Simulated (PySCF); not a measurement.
Gas-phase reaction: 4 Sb(CH3)3 + 2 C6H6 ⇌ Sb4 + 6 C4H8 (1-butene)

Energies from PySCF, thermal terms from the rigid-rotor harmonic-oscillator model, ideal gas at 1 bar. † marks an energy on the PBE0/def2-TZVP geometry and frequencies. MP2 freezes the core. All species are closed-shell singlets. Sb: scalar-relativistic def2 core potential, no spin-orbit coupling. MP2 isn't extrapolated to the basis-set limit.

PBE/def2-TZVP† gives ΔH°(298 K) = -31 kJ.

**Question.** What do MP2/def2-SVP†, HF/def2-TZVP†, ωB97M-V/def2-TZVP† give?

**Answer.** MP2/def2-SVP†: -142 kJ; HF/def2-TZVP†: -67 kJ; ωB97M-V/def2-TZVP†: 6 kJ. For scale, ΔH°(298 K) is -31 kJ at this level, 6 kJ at ωB97M-V/def2-TZVP†, and runs from -175 to 16 kJ over the 16 levels computed.
